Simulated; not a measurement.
Reaction (redistribution): `C[SiH]1C=N1` + `C=N[SiH](N)[SiH3]` → `N[SiH]1C=N1` + `C=N[SiH](C)[SiH3]`

Gas-phase electronic energies from the program, PBE0-D4/def2-TZVP geometries. CBS: MP2 limit from def2 TZ/QZ plus the TZ coupled-cluster correction, frozen cores. Each species was taken in one conformer, which may not be the lowest.

`C[SiH]1C=N1`:

```xyz
9

C    -0.497   -0.052   -1.313
Si    0.319    0.497    0.258
C     0.217   -0.395    1.793
N     1.309   -0.672    1.190
H     0.183    0.063   -2.161
H    -0.788   -1.101   -1.241
H    -1.391    0.543   -1.518
H     0.796    1.897    0.244
H    -0.148   -0.781    2.747
```

`C=N[SiH](N)[SiH3]`:

Cartesian coordinates in Å:
```
C -1.059 -0.808 2.077
N -0.149 -0.834 1.209
Si -0.314 -0.145 -0.394
N 0.076 -1.233 -1.656
Si 1.172 1.663 -0.462
H -0.893 -1.235 3.073
H -2.059 -0.372 1.910
H -1.735 0.272 -0.612
H 1.024 -1.550 -1.778
H -0.582 -1.946 -1.928
H 2.577 1.172 -0.523
H 0.919 2.503 -1.665
H 1.023 2.514 0.750
```

`N[SiH]1C=N1`:

Cartesian coordinates in Å:
```
N -1.395 0.011 0.493
Si 0.147 0.493 -0.014
C 1.505 -0.606 -0.247
N 0.988 -0.261 -1.379
H -1.709 -0.944 0.466
H -2.151 0.670 0.572
H 0.285 1.944 0.193
H 2.330 -1.306 -0.085
```

`C=N[SiH](C)[SiH3]`:

```xyz
14

C     1.948   -1.357    0.361
N     1.639   -0.327   -0.291
Si    0.011    0.153   -0.710
C    -1.307   -1.114   -0.293
Si   -0.370    2.176    0.412
H     1.225   -2.101    0.733
H     2.998   -1.567    0.597
H     0.019    0.395   -2.179
H    -1.117   -2.064   -0.798
H    -1.365   -1.302    0.782
H    -2.286   -0.753   -0.620
H    -0.311    1.958    1.885
H    -1.724    2.701    0.079
H     0.640    3.203    0.042
```

```
            species  CCSD(T)/CBS(def2) energy (Eh)
      `C[SiH]1C=N1`                     -422.84347
`C=N[SiH](N)[SiH3]`                     -730.44219
      `N[SiH]1C=N1`                     -438.91336
`C=N[SiH](C)[SiH3]`                     -714.37309
```

**Question.** Work out ΔE.

**Answer.** ΔE = (-438.91336) + (-714.37309) − (-422.84347) − (-730.44219) = -0.00079 Eh = -2.1 kJ/mol.

Largest T1 diagnostic among the species: 0.014.

In def2-TZVPP, CCSD(T) changes the Hartree–Fock value by +5.0 kJ/mol (the triples alone add +1.3 kJ/mol) and MP2 changes it by +4.5 kJ/mol.

Wall-clock times of runs on species here (8 to 14 atoms): PBE0-D4/def2-TZVPP single point (4 runs), 2.3 to 7 s each on 2 to 4 threads; PBE0-D4/def2-TZVP relaxation (4 runs), 22 to 65 s each on 2 to 4 threads; PBE0-D4/def2-TZVP vibrational analysis (2 runs), 94 s to 1.7 min each on 2 threads; CCSD(T)/def2-TZVPP single point (4 runs), 36 s to 22 min each on 2 to 4 threads. They ran on various Arm Neoverse and Intel Xeon processors. The hosts were shared, and the program was a development build.
